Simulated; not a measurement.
Pb4+, configuration [Xe] 4f14 5d10.

All-electron calculation, Dirac Kohn-Sham, revPBE, spin-unpolarised, spherical densities, finite nucleus; Fermi nuclear charge, rms radius 5.5012 fm. Program: a radial shooting solver on a logarithmic mesh with Libxc functionals.

Energy parts (eV):
part                       energy
total                  -569250.32
kinetic                 661922.23
electron-nucleus      -1436956.41
Hartree                 216380.85
exchange-correlation    -10596.98

Orbitals (lengths in bohr, moments of r in powers of bohr; <r^-3> diverges for s and p1/2):
orbital  occ.  eigenvalue (eV)  <r^-3>       <r^4>  small-component weight
1s1/2       2        -87961.20       -   3.540e-07                9.78e-02
2s1/2       2        -15754.41       -  0.00005072                2.26e-02
2p1/2       2        -15137.11       -  0.00002988                2.27e-02
2p3/2       4        -12947.92   23390  0.00004820                1.99e-02
3s1/2       2        -3812.938       -    0.001831                7.59e-03
3p1/2       2        -3532.915       -    0.001585                7.54e-03
3p3/2       4        -3044.472    5523    0.002253                6.75e-03
3d3/2       4        -2581.982   969.3    0.001477                6.63e-03
3d5/2       6        -2478.026   791.2    0.001640                6.42e-03
4s1/2       2        -895.2127       -     0.04010                2.61e-03
4p1/2       2        -773.7241       -     0.04227                2.52e-03
4p3/2       4        -654.1733    1358     0.05915                2.21e-03
4d3/2       4        -455.7446   216.3     0.06829                2.01e-03
4d5/2       6        -433.4240   172.4     0.07547                1.93e-03
4f5/2       6        -176.6001   37.89      0.1158                1.57e-03
4f7/2       8        -171.5669   35.90      0.1224                1.54e-03
5s1/2       2        -184.7887       -      0.9609                7.01e-04
5p1/2       2        -143.3144       -       1.295                6.15e-04
5p3/2       4        -120.9552   250.2       1.890                5.19e-04
5d3/2       4         -63.1945   27.05       4.995                3.40e-04
5d5/2       6         -60.4695   21.11       5.657                3.21e-04
6s1/2       0         -47.7858       -       30.09                1.40e-04
6p1/2       0         -37.7656       -       50.73                1.08e-04
6p3/2       0         -34.5523   36.66       69.07                9.37e-05

The highest occupied level is 5d5/2 at -60.469 eV. The electron density at the nucleus is 2.738e+06 e/bohr^3. The density falls to 0.001 e/bohr^3 at r = 3.01 bohr.

The run behind this took 0.17 s (wall time) on one thread (processor not recorded).
